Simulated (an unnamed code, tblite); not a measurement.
Cost and result up the ladder for CoCp(PH3)2 (C5H11CoP2) (19 atoms). The state is a singlet with charge 0. Geometry: PBE0-D4/def2-SVP.

```xyz
19

Co   -0.0616   -0.0314    0.1176
C     0.4311   -0.7836   -1.7129
C     1.6370   -0.5551   -0.9914
C     1.6392    0.8182   -0.6347
C     0.4848    1.4561   -1.2182
C    -0.2572    0.4680   -1.8922
H     0.1122   -1.7409   -2.1266
H     2.3956   -1.2944   -0.7420
H     2.4171    1.3257   -0.0637
H     0.2385    2.5147   -1.1463
H    -1.1862    0.6145   -2.4411
P    -0.0377    0.8671    2.0063
H     0.0560    2.2885    2.1294
H     0.9876    0.6028    2.9740
H    -1.1195    0.7021    2.9234
P    -1.5370   -1.4358    0.5885
H    -2.3808   -1.2816    1.7303
H    -1.2341   -2.8146    0.8417
H    -2.5851   -1.7203   -0.3421
```

The unnamed code on 4 threads of Arm Neoverse V1 on a shared host; xTB runs through tblite on one thread. Times are rough, summed over both states, and most runs start from the orbitals of an earlier one. PBE0-D4/def2-TZVP serves as the yardstick here, not as an exact answer. The other state is a triplet at its own geometry.

The xTB rows come from tblite.

Run but left out: HF/STO-3G (singlet: restricted singlet, unstable in another Hartree–Fock run and untested here).

xTB has no spin-polarisation term.

```csv
level,functions,triplet − singlet (eV),difference from PBE0-D4/def2-TZVP (eV)
r2SCAN-D4/def2-TZVP,340,0.43,0.45
GFN1-xTB,69,0.97,0.99
PBE-D4/def2-TZVP,340,0.80,0.81
GFN2-xTB,58,0.94,0.96
PBE0-D4/def2-TZVP,340,-0.01,0.00
```

**Question.** Estimate how long each takes.

**Answer.** PBE-D4/def2-TZVP 26 s; r2SCAN-D4/def2-TZVP 55 s; PBE0-D4/def2-TZVP 68 s. On shared hardware such times vary by a factor of up to 3.

Wall times with 19 atoms in the input: PBE-D4/def2-TZVP single point in the unnamed code (2 runs), 8 to 18 s each on 4 threads; r2SCAN-D4/def2-TZVP single point in the unnamed code (2 runs), 16 to 39 s each on 4 threads; PBE0-D4/def2-TZVP single point in the unnamed code (2 runs), 18 to 50 s each on 4 threads. They ran on Arm Neoverse V1. The times give a sense of scale, and aren't a controlled comparison. The machines were shared, and the unnamed code was a development build.
